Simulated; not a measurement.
Ionisation ladder of radium, from Ra66+ to Ra87+. Each ion is in the ground configuration listed by NIST, and IE = E(next ion) - E(this ion), with E = 0 for the bare nucleus. Method: scalar-relativistic Kohn-Sham, PBEsol, spin-polarised, spherical densities, finite nucleus; open shells are filled with parallel spins first (spin-orbit coupling, left out, can overturn this in heavy ions); Fermi nuclear charge, rms radius 5.7211 fm; computed with a radial shooting solver on a logarithmic mesh with Libxc functionals.

| species | configuration | E (hartree) | IE, Delta-SCF (eV) | <r> HOMO (bohr) | IE, NIST (eV) | kind | error (eV) |
|---|---|---|---|---|---|---|---|
| Ra66+ | [Ar] 3d4 | -20343.5084 | 7649.0 | 0.136 | 7720 | theory | -71.0 |
| Ra67+ | [Ar] 3d3 | -20062.4110 | 7817.6 | 0.135 | 7890 | theory | -72.4 |
| Ra68+ | [Ar] 3d2 | -19775.1178 | 7986.9 | 0.134 | 8080 | theory | -93.1 |
| Ra69+ | [Ar] 3d1 | -19481.6045 | 8156.5 | 0.134 | 8250 | theory | -93.5 |
| Ra70+ | [Ar] | -19181.8568 | 8960.6 | 0.149 | 8730 | theory | +230.6 |
| Ra71+ | [Ne] 3s2 3p5 | -18852.5599 | 9110.3 | 0.149 | 8880 | theory | +230.3 |
| Ra72+ | [Ne] 3s2 3p4 | -18517.7612 | 9257.4 | 0.148 | 9040 | theory | +217.4 |
| Ra73+ | [Ne] 3s2 3p3 | -18177.5599 | 9451.2 | 0.148 | 9200 | theory | +251.2 |
| Ra74+ | [Ne] 3s2 3p2 | -17830.2339 | 9603.9 | 0.147 | 10190 | theory | -586.1 |
| Ra75+ | [Ne] 3s2 3p1 | -17477.2989 | 9753.7 | 0.146 | 10360 | theory | -606.3 |
| Ra76+ | [Ne] 3s2 | -17118.8574 | 10754.4 | 0.146 | 10720 | theory | +34.4 |
| Ra77+ | [Ne] 3s1 | -16723.6397 | 10922.0 | 0.146 | 10890 | theory | +32.0 |
| Ra78+ | [Ne] | -16322.2638 | 23760 | 0.0554 | 22900 | theory | +860.0 |
| Ra79+ | [He] 2s2 2p5 | -15449.1001 | 24166 | 0.0551 | 23300 | theory | +866.5 |
| Ra80+ | [He] 2s2 2p4 | -14560.9980 | 24565 | 0.0548 | 23750 | theory | +814.9 |
| Ra81+ | [He] 2s2 2p3 | -13658.2554 | 25104 | 0.0545 | 24160 | theory | +944.3 |
| Ra82+ | [He] 2s2 2p2 | -12735.6878 | 25521 | 0.0542 | 27830 | theory | -2308.8 |
| Ra83+ | [He] 2s2 2p1 | -11797.8011 | 25930 | 0.0539 | 28370 | theory | -2440.3 |
| Ra84+ | [He] 2s2 | -10844.9040 | 29126 | 0.0590 | 29050 | theory | +76.3 |
| Ra85+ | [He] 2s1 | -9774.5331 | 29550 | 0.0588 | 29479.8 | theory | +70.4 |
| Ra86+ | [He] | -8688.5833 | 117314 | 0.0145 | 116853.5 | theory | +460.2 |
| Ra87+ | 1s1 | -4377.3833 | 119115 | 0.0144 | 118930 | theory | +185.2 |

Reference values: NIST Atomic Spectra Database (exp. = measured, semi-emp. = semi-empirical, theory = theoretical value adopted there). Errors are taken from the NIST values before rounding. The ionisation energy per charge of the ion left behind rises most, in proportion, at Ra86+ ([He]), from 343.61 to 1348.4 eV. Open shells are spherical and high-spin; term and fine-structure splittings are not resolved. Spin-orbit splitting is averaged out at the scalar-relativistic level.

Run times: 22 timed runs behind this took 0.03 to 0.13 s of wall time each (median 0.1 s), on one thread (processor not recorded).
